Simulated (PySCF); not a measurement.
Spectrum to structure. Computed with PySCF 2.14.0, density-fitted response routines, TDDFT CAM-B3LYP/def2-SVPD, vertical, gas phase, core orbitals frozen in the response. Geometries: GFN2-xTB, one conformer each.

```json
{"state": "S1", "ν̃ (cm⁻¹)": "44630", "f": "0.0016", "main configurations (H = HOMO, L = LUMO)": "H→L (86%), H→L+1 (10%)"}
{"state": "S2", "ν̃ (cm⁻¹)": "51130", "f": "0.028", "main configurations (H = HOMO, L = LUMO)": "H→L+1 (48%), H-1→L (34%)"}
{"state": "S3", "ν̃ (cm⁻¹)": "51280", "f": "0.085", "main configurations (H = HOMO, L = LUMO)": "H-1→L (54%), H→L+1 (27%)"}
{"state": "S4", "ν̃ (cm⁻¹)": "53280", "f": "0.0046", "main configurations (H = HOMO, L = LUMO)": "H→L+2 (58%), H-1→L+1 (14%)"}
{"state": "S5", "ν̃ (cm⁻¹)": "55610", "f": "0.112", "main configurations (H = HOMO, L = LUMO)": "H-1→L+1 (50%), H→L+2 (16%), H→L+3 (9%)"}
{"state": "S6", "ν̃ (cm⁻¹)": "56270", "f": "0.038", "main configurations (H = HOMO, L = LUMO)": "H→L+3 (53%), H-1→L+1 (11%)"}
{"state": "S7", "ν̃ (cm⁻¹)": "59010", "f": "0.065", "main configurations (H = HOMO, L = LUMO)": "H→L+5 (54%), H→L+3 (14%), H-2→L (9%)"}
{"state": "S8", "ν̃ (cm⁻¹)": "59240", "f": "0.017", "main configurations (H = HOMO, L = LUMO)": "H-2→L (32%), H→L+4 (30%), H→L+3 (9%)"}
```

Question: Which candidate is it?
A. `C[SiH2][Si@H]([SiH3])N[SiH3]`
B. `C=CC[SiH]([SiH3])[SiH3]`
C. `CN[Si@@H](F)[C@H](C)[SiH3]`
D. `[nH]1cncn1`

Answer: A. Its S1, at 5.53 eV, is the lowest among the candidates; the nearest of the others has S1 at 6.33 eV. S1 is HOMO→LUMO (86%), HOMO→LUMO+1 (10%). Löwdin shares by element: HOMO nitrogen 48%, silicon 21% or more, hydrogen 10% or more (atoms not listed hold the other 21%); LUMO silicon 55% or more, hydrogen 7% or more (atoms not listed hold the other 38%). At the same level the other candidates give, for their lowest levels:
- `C=CC[SiH]([SiH3])[SiH3]`: 6.33 eV (f 0.013); 6.40 eV (f 0.225); 6.76 eV (f 0.030); 6.90 eV (f 0.178); 7.01 eV (f 0.202); T1 4.26 eV; HOMO -8.43, LUMO 0.53 eV
- `CN[Si@@H](F)[C@H](C)[SiH3]`: 6.33 eV (f 0.003); 6.67 eV (f 0.018); 7.51 eV (f 0.063); 7.62 eV (f 0.003); 7.78 eV (f 0.039); T1 6.05 eV; HOMO -8.45, LUMO 1.07 eV
- `c1nc[nH]n1`: 6.43 eV (f 0.006); 7.31 eV (f 0.103); 7.45 eV (f 0.000); 7.51 eV (f 0.004); 7.64 eV (f 0.029); T1 4.91 eV; HOMO -9.34, LUMO 1.11 eV

Conformer computed: `[CH3:1][SiH2:2][Si@H:3]([SiH3:4])[NH:5][SiH3:6]`: C1–Si2–Si3–Si4 32°, Si2–Si3–N5–Si6 178°.
Triplets come from the Tamm–Dancoff approximation.

Run times: 4 timed runs behind this (TDDFT CAM-B3LYP/def2-SVPD; inputs of 8 to 19 atoms) needed 7.6 s to 1.8 min of wall time each, on one thread of Arm Neoverse N1 or Arm Neoverse V1 (where recorded). Some hosts were shared with other jobs, which can slow a run.
